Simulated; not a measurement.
Results of a calculation; reference values are marked as such.
Q: Cf V, 94 electrons, occupied as [Hg] 5f8.25 6p5.75 (fractional occupations, a model configuration). Level of theory: Dirac Kohn-Sham, PBE, spin-unpolarised, spherical densities, point nucleus; open shells are shared between the two j in proportion to 2j + 1 (a radial shooting solver on a logarithmic mesh with Libxc functionals). Some entries of the table are withheld. Estimate them.

| orbital | occ. | eigenvalue (hartree) | r(max) (bohr) | <r^2> (bohr^2) |
|---|---|---|---|---|
| 1s1/2 | 2 | -4979.534 | 0.007182 | 0.0002170 |
| 2s1/2 | 2 | -954.3000 | 0.04389 | 0.003165 |
| 2p1/2 | 2 | -921.5748 | (1) | 0.002151 |
| 2p3/2 | 4 | -727.7860 | (2) | 0.003310 |
| 3s1/2 | 2 | -246.9041 | 0.1244 | 0.02055 |
| 3p1/2 | 2 | -232.1248 | 0.1147 | 0.01835 |
| 3p3/2 | 4 | -186.7259 | 0.1340 | 0.02440 |
| 3d3/2 | 4 | -164.1189 | 0.1025 | 0.01816 |
| 3d5/2 | 6 | -155.2784 | 0.1075 | 0.01975 |
| 4s1/2 | 2 | -66.40753 | 0.2760 | 0.09404 |
| 4p1/2 | 2 | -59.64471 | 0.2716 | (3) |
| 4p3/2 | 4 | -47.43380 | 0.3081 | (4) |
| 4d3/2 | 4 | -36.92310 | 0.2949 | 0.1167 |
| 4d5/2 | 6 | -34.73548 | 0.3050 | 0.1247 |
| 4f5/2 | 6 | -20.89031 | 0.2556 | 0.1142 |
| 4f7/2 | 8 | -20.29070 | 0.2600 | 0.1179 |
| 5s1/2 | 2 | -16.42942 | 0.5641 | 0.3882 |
| 5p1/2 | 2 | (5) | 0.5770 | 0.4159 |
| 5p3/2 | 4 | (6) | 0.6501 | 0.5321 |
| 5d3/2 | 4 | -6.59744 | 0.6907 | 0.6473 |
| 5d5/2 | 6 | -6.13351 | 0.7137 | 0.6947 |
| 6s1/2 | 2 | -3.64717 | 1.177 | 1.808 |
| 6p1/2 | 1.91667 | -2.80718 | 1.270 | 2.193 |
| 6p3/2 | 3.83333 | -2.26400 | 1.460 | 2.920 |
| 5f5/2 | 3.53571 | (7) | 0.8515 | (8) |
| 5f7/2 | 4.71429 | (9) | 0.8680 | (10) |

A: 
(1) 2p1/2 r(max) (bohr): 0.03074
(2) 2p3/2 r(max) (bohr): 0.04050
(3) 4p1/2 <r^2> (bohr^2): 0.09314
(4) 4p3/2 <r^2> (bohr^2): 0.1192
(5) 5p1/2 eigenvalue (hartree): -13.68538
(6) 5p3/2 eigenvalue (hartree): -10.57688
(7) 5f5/2 eigenvalue (hartree): -1.80283
(8) 5f5/2 <r^2> (bohr^2): 1.375
(9) 5f7/2 eigenvalue (hartree): -1.73539
(10) 5f7/2 <r^2> (bohr^2): 1.445

Time and hardware: the calculation behind this needed 0.29 s of wall time on one thread (processor not recorded).
